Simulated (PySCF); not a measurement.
Basis-set dependence of population analyses: `[CH3][GeH2][NH2]`

CH7GeN.
Atom-mapped SMILES: `[CH3:1][GeH2:2][NH2:3]` (hydrogens: H4, H5, H6 on C1; H7, H8 on Ge2; H9, H10 on N3)

PBE0 throughout (PySCF), one geometry, spherical d and f functions. Isolated species at its PBE0-D3(BJ)/def2-SVP geometry (one conformer only). The calculation is non-relativistic, for germanium too. Atoms taken as equivalent share a column and are averaged.

Mulliken charges (e):

```json
{"basis": "STO-3G", "functions": "35", "C1": "-0.373", "Ge2": "+0.564", "N3": "-0.548", "H4/H5/H6": "+0.076", "H7/H8": "-0.095", "H9/H10": "+0.159"}
{"basis": "pcSseg-0", "functions": "57", "C1": "-1.128", "Ge2": "+0.871", "N3": "-0.992", "H4/H5/H6": "+0.258", "H7/H8": "-0.069", "H9/H10": "+0.307"}
{"basis": "6-31G", "functions": "59", "C1": "-0.756", "Ge2": "+0.667", "N3": "-0.927", "H4/H5/H6": "+0.193", "H7/H8": "-0.097", "H9/H10": "+0.315"}
{"basis": "6-31G*", "functions": "74", "C1": "-0.654", "Ge2": "+0.244", "N3": "-0.849", "H4/H5/H6": "+0.195", "H7/H8": "0.000", "H9/H10": "+0.337"}
{"basis": "cc-pVDZ", "functions": "90", "C1": "-0.279", "Ge2": "+0.390", "N3": "-0.359", "H4/H5/H6": "+0.067", "H7/H8": "-0.082", "H9/H10": "+0.105"}
{"basis": "def2-SVP", "functions": "95", "C1": "-0.312", "Ge2": "+0.445", "N3": "-0.410", "H4/H5/H6": "+0.074", "H7/H8": "-0.097", "H9/H10": "+0.125"}
{"basis": "aug-cc-pVDZ", "functions": "145", "C1": "+0.357", "Ge2": "+0.557", "N3": "-0.415", "H4/H5/H6": "-0.229", "H7/H8": "+0.134", "H9/H10": "-0.040"}
{"basis": "def2-TZVP", "functions": "152", "C1": "-0.490", "Ge2": "+0.299", "N3": "-0.650", "H4/H5/H6": "+0.143", "H7/H8": "-0.028", "H9/H10": "+0.233"}
{"basis": "cc-pVTZ", "functions": "201", "C1": "-0.401", "Ge2": "+0.459", "N3": "-0.404", "H4/H5/H6": "+0.102", "H7/H8": "-0.107", "H9/H10": "+0.128"}
```

IAO charges (e):

```
      basis  functions      C1     Ge2      N3  H4/H5/H6   H7/H8  H9/H10
     STO-3G         35  -0.663  +0.865  -0.691    +0.133  -0.142  +0.187
   pcSseg-0         57  -0.697  +0.701  -0.760    +0.161  -0.103  +0.240
      6-31G         59  -0.695  +0.707  -0.791    +0.162  -0.106  +0.252
     6-31G*         74  -0.670  +0.721  -0.789    +0.154  -0.110  +0.249
    cc-pVDZ         90  -0.677  +0.750  -0.787    +0.153  -0.120  +0.248
   def2-SVP         95  -0.667  +0.758  -0.780    +0.150  -0.123  +0.244
aug-cc-pVDZ        145  -0.689  +0.757  -0.823    +0.157  -0.117  +0.259
  def2-TZVP        152  -0.698  +0.777  -0.825    +0.158  -0.122  +0.258
    cc-pVTZ        201  -0.700  +0.775  -0.822    +0.159  -0.122  +0.258
```

Hirshfeld charges (e):

```
      basis  functions      C1     Ge2      N3  H4/H5/H6   H7/H8  H9/H10
     STO-3G         35  -0.114  +0.362  -0.308    +0.014  -0.074  +0.083
   pcSseg-0         57  -0.194  +0.399  -0.336    +0.036  -0.092  +0.103
      6-31G         59  -0.192  +0.363  -0.340    +0.044  -0.088  +0.107
     6-31G*         74  -0.184  +0.317  -0.324    +0.044  -0.079  +0.108
    cc-pVDZ         90  -0.197  +0.362  -0.321    +0.042  -0.089  +0.104
   def2-SVP         95  -0.200  +0.362  -0.324    +0.043  -0.089  +0.106
aug-cc-pVDZ        145  -0.214  +0.381  -0.335    +0.044  -0.083  +0.101
  def2-TZVP        152  -0.207  +0.372  -0.334    +0.043  -0.084  +0.104
    cc-pVTZ        201  -0.210  +0.377  -0.334    +0.044  -0.087  +0.105
```

ESP-fitted charges (e):

| basis | functions | C1 | Ge2 | N3 | H4/H5/H6 | H7/H8 | H9/H10 |
| --- | --- | --- | --- | --- | --- | --- | --- |
| STO-3G | 35 | -0.604 | +0.737 | -0.896 | +0.140 | -0.135 | +0.307 |
| pcSseg-0 | 57 | -0.794 | +0.965 | -1.150 | +0.192 | -0.203 | +0.405 |
| 6-31G | 59 | -0.619 | +0.777 | -1.175 | +0.160 | -0.158 | +0.427 |
| 6-31G* | 74 | -0.500 | +0.560 | -0.967 | +0.137 | -0.116 | +0.364 |
| cc-pVDZ | 90 | -0.469 | +0.624 | -0.873 | +0.122 | -0.146 | +0.322 |
| def2-SVP | 95 | -0.497 | +0.670 | -0.914 | +0.127 | -0.155 | +0.335 |
| aug-cc-pVDZ | 145 | -0.519 | +0.705 | -0.914 | +0.132 | -0.159 | +0.324 |
| def2-TZVP | 152 | -0.525 | +0.729 | -0.951 | +0.133 | -0.165 | +0.340 |
| cc-pVTZ | 201 | -0.507 | +0.681 | -0.897 | +0.130 | -0.156 | +0.323 |

Some averages cover members that differ in this geometry, most widely: H4/H5/H6, Mulliken in aug-cc-pVDZ -0.284 to -0.200; H7/H8, ESP-fitted in def2-TZVP -0.197 to -0.134; H7/H8, ESP-fitted in aug-cc-pVDZ -0.190 to -0.128; H7/H8, ESP-fitted in cc-pVTZ -0.186 to -0.126 e.

Task: Which scheme is steadiest as the basis changes?

Result: Largest range over the bases for any column: Hirshfeld 0.10 e, IAO 0.16 e, ESP-fitted 0.40 e, Mulliken 1.49 e. Hirshfeld charges move least and Mulliken charges most, counted in e. Without the minimal STO-3G basis the ranges are Hirshfeld 0.08, IAO 0.08, ESP-fitted 0.40, Mulliken 1.49 e.

Task: How much do the charges still move between the two largest bases, def2-TZVP and cc-pVTZ?

Result: At most, over all atoms: Mulliken 0.246 e, IAO 0.003 e, Hirshfeld 0.005 e, ESP-fitted 0.054 e.

Task: What do the same runs give for the total energy, the frontier levels and the dipole moment?

Result: 
```json
{"basis": "STO-3G", "energy (Eh)": "-2148.6172", "HOMO (eV)": "-3.34", "LUMO (eV)": "7.32", "μ (D)": "1.20"}
{"basis": "pcSseg-0", "energy (Eh)": "-2171.0860", "HOMO (eV)": "-6.73", "LUMO (eV)": "1.35", "μ (D)": "1.23"}
{"basis": "6-31G", "energy (Eh)": "-2173.3151", "HOMO (eV)": "-6.69", "LUMO (eV)": "1.00", "μ (D)": "1.26"}
{"basis": "6-31G*", "energy (Eh)": "-2173.4035", "HOMO (eV)": "-6.83", "LUMO (eV)": "1.16", "μ (D)": "1.01"}
{"basis": "cc-pVDZ", "energy (Eh)": "-2173.6693", "HOMO (eV)": "-6.90", "LUMO (eV)": "1.33", "μ (D)": "0.88"}
{"basis": "def2-SVP", "energy (Eh)": "-2173.3684", "HOMO (eV)": "-6.94", "LUMO (eV)": "1.28", "μ (D)": "0.93"}
{"basis": "aug-cc-pVDZ", "energy (Eh)": "-2173.6829", "HOMO (eV)": "-7.20", "LUMO (eV)": "-0.18", "μ (D)": "0.83"}
{"basis": "def2-TZVP", "energy (Eh)": "-2173.7426", "HOMO (eV)": "-7.16", "LUMO (eV)": "0.76", "μ (D)": "0.88"}
{"basis": "cc-pVTZ", "energy (Eh)": "-2173.7799", "HOMO (eV)": "-7.13", "LUMO (eV)": "0.78", "μ (D)": "0.85"}
```

The dipole is fixed by the density alone, so its range of 0.43 D shows that the density itself changes with the basis, not only its division among atoms.

Cost: 9 timed runs behind this (inputs of 10 atoms) took 2.1 to 17 s of wall time each (median 6 s), on one thread of Arm Neoverse V2. Among them: PBE0/STO-3G NMR shielding, 2.1 s; PBE0/6-31G NMR shielding, 4.1 s; PBE0/6-31G* NMR shielding, 5 s; PBE0/cc-pVDZ NMR shielding, 6.5 s; PBE0/aug-cc-pVDZ NMR shielding, 11 s; PBE0/cc-pVTZ NMR shielding, 17 s. The times give a sense of scale, and aren't a controlled comparison. The hosts were shared, so the times are rough.
